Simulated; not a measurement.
Reactions of CH4F2GeO (`O[CH](F)[GeH2][F]`).

Calculated with an electronic-structure code (gas phase, PBE0-D4/def2-TZVP geometries, no zero-point term in ΔE). CBS: MP2 limit from def2 TZ/QZ plus the TZ coupled-cluster correction, frozen cores. This one scheme is used for every species. For Br, Ge outer-core shells are correlated without core-valence functions, which leaves a few kJ/mol of doubt a bond. Scalar relativity is left out up to krypton. One conformer a species, not always the lowest.

(1) Order these by ΔE at CCSD(T)/CBS, lowest first. (An estimate is asked.)
A. `O[CH](F)[GeH2][F]` + H₂ → `[F][GeH3]` + `OCF`
B. `O[CH](F)[GeH2][F]` → `[GeH2]` + `OC(F)F`
C. `O[CH](F)[GeH2][F]` → `[CH]F` + `[OH][GeH2][F]`
D. `O[CH](F)[GeH2][F]` + HBr → `[F][GeH2][Br]` + `OCF`
E. `O[CH](F)[GeH2][F]` → `C[O][GeH]([F])[F]`
F. `O[CH](F)[GeH2][F]` → `[F][GeH]` + `OCF`
G. `O[CH](F)[GeH2][F]` + NH₃ → `N[CH](O)[GeH2][F]` + H–F
H. `O[CH](F)[GeH2][F]` + `[OH][GeH3]` → `[F][GeH2][O][GeH3]` + `OCF`

Largest T1 diagnostic: 0.018, for `[CH]F`.

Results:

(1) E (-198.6 kJ/mol), D (-118.1 kJ/mol), H (-92.7 kJ/mol), A (-52.9 kJ/mol), G (-16.2 kJ/mol), F (+78.5 kJ/mol), B (+208.0 kJ/mol), C (+275.5 kJ/mol).

Wall-clock times of runs on species here (2 to 11 atoms): PBE0-D4/def2-TZVP relaxation (17 runs), 0.15 to 52 s each; PBE0-D4/def2-TZVP vibrational analysis (14 runs), 0.15 s to 3.4 min each. They ran on 2 to 4 threads of various AMD EPYC, Arm Neoverse and Intel Xeon processors (where recorded). Some hosts were shared, and the program was a development build.
